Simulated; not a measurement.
Reactions of `C[O][SnH]([OH])[Br]`.

Gas-phase electronic energies from the program, PBE0-D4/def2-TZVP geometries. CCSD(T)/CBS adds triple-zeta CCSD(T) − MP2 to the extrapolated MP2 energy (def2 sets, frozen cores). This one scheme is used for every species, atoms too. DFT in def2-TZVPP. B3LYP here is the variant with VWN-RPA as its local correlation; programs differ in this. No spin–orbit coupling; open shells (•) take unrestricted orbitals. Spin–orbit coupling would lower the free atoms: a little for C, O; clearly for Br; strongly for Sn. Elements past krypton have def2 core potentials. For Br, Se, Sn outer-core shells are correlated without core-valence functions, so the limit isn't a true one: a few kJ/mol of doubt a bond, and 10 to 20 or more in all where bonds break to atoms. Scalar relativity is left out up to krypton. Each species was taken in one conformer, which may not be the lowest.

```json
{"reaction": "`C[O][SnH]([OH])[Br]` → `[OH][SnH2][Br]` + `C=O`", "ωB97X-V (kJ/mol)": "134", "B3LYP-D4 (kJ/mol)": "125", "CCSD(T)/CBS(def2) (kJ/mol)": "139"}
{"reaction": "`C[O][SnH]([OH])[Br]` + HCl → `[OH][SnH]([Cl])[Br]` + CH₃OH", "ωB97X-V (kJ/mol)": "-66", "B3LYP-D4 (kJ/mol)": "-67", "CCSD(T)/CBS(def2) (kJ/mol)": "-63"}
{"reaction": "`C[O][SnH]([OH])[Br]` + H₂ → `C[O][SnH2][OH]` + HBr", "ωB97X-V (kJ/mol)": "95", "B3LYP-D4 (kJ/mol)": "100", "CCSD(T)/CBS(def2) (kJ/mol)": "104"}
{"reaction": "`C[O][SnH]([OH])[Br]` + H₂ → `[OH][SnH2][Br]` + CH₃OH", "ωB97X-V (kJ/mol)": "6", "B3LYP-D4 (kJ/mol)": "9", "CCSD(T)/CBS(def2) (kJ/mol)": "14"}
{"reaction": "`C[O][SnH]([OH])[Br]` + `ClB[SeH]` → `C[Se]BCl` + `[OH][SnH]([OH])[Br]`", "ωB97X-V (kJ/mol)": "-54", "B3LYP-D4 (kJ/mol)": "-53", "CCSD(T)/CBS(def2) (kJ/mol)": "-59"}
{"reaction": "`C[O][SnH]([OH])[Br]` → HBr + `C[O][Sn][OH]`", "ωB97X-V (kJ/mol)": "71", "B3LYP-D4 (kJ/mol)": "40", "CCSD(T)/CBS(def2) (kJ/mol)": "67"}
{"reaction": "`C[O][SnH]([OH])[Br]` + HBr → `[OH][SnH]([Br])[Br]` + CH₃OH", "ωB97X-V (kJ/mol)": "-78", "B3LYP-D4 (kJ/mol)": "-80", "CCSD(T)/CBS(def2) (kJ/mol)": "-78"}
{"reaction": "`C[O][SnH]([OH])[Br]` → `[CH2]` (triplet) + `[OH][SnH]([OH])[Br]`", "ωB97X-V (kJ/mol)": "390", "B3LYP-D4 (kJ/mol)": "375", "CCSD(T)/CBS(def2) (kJ/mol)": "377"}
{"reaction": "`C[O][SnH]([OH])[Br]` + `CNC=O` → `CN(C)C=O` + `[OH][SnH]([OH])[Br]`", "ωB97X-V (kJ/mol)": "-39", "B3LYP-D4 (kJ/mol)": "-37", "CCSD(T)/CBS(def2) (kJ/mol)": "-41"}
{"reaction": "`C[O][SnH]([OH])[Br]` → Br• + C• + 5 H• + 2 O• + Sn•", "ωB97X-V (kJ/mol)": "3334", "B3LYP-D4 (kJ/mol)": "3296", "CCSD(T)/CBS(def2) (kJ/mol)": "3362"}
```

Largest T1 diagnostic: 0.017, for `C[O][Sn][OH]`.

Wall-clock times of runs on species here (2 to 12 atoms): PBE0-D4/def2-TZVPP single point (17 runs), 0.05 to 7 s each on 2 to 4 threads; B3LYP-D4/def2-TZVPP single point (17 runs), 0.1 to 12 s each on 2 to 4 threads; wB97X-V/def2-TZVPP single point (17 runs), 0.15 to 15 s each on 2 to 4 threads; CCSD(T)/def2-TZVPP single point (17 runs), 0.1 s to 3 min each on 2 to 4 threads, plus one NVIDIA H100 GPU for 4 of the runs; PBE0-D4/def2-TZVP relaxation (17 runs), 0.15 to 95 s each on 2 to 4 threads, plus one NVIDIA H100 GPU for 3 of the runs; PBE0-D4/def2-TZVP vibrational analysis (15 runs), 0.15 s to 2 min each on 2 to 4 threads, plus one NVIDIA H100 GPU for one of the runs. They ran on various AMD EPYC and Arm Neoverse processors (where recorded). Some hosts and some GPUs were shared, so the times are rough. The program was a development build.
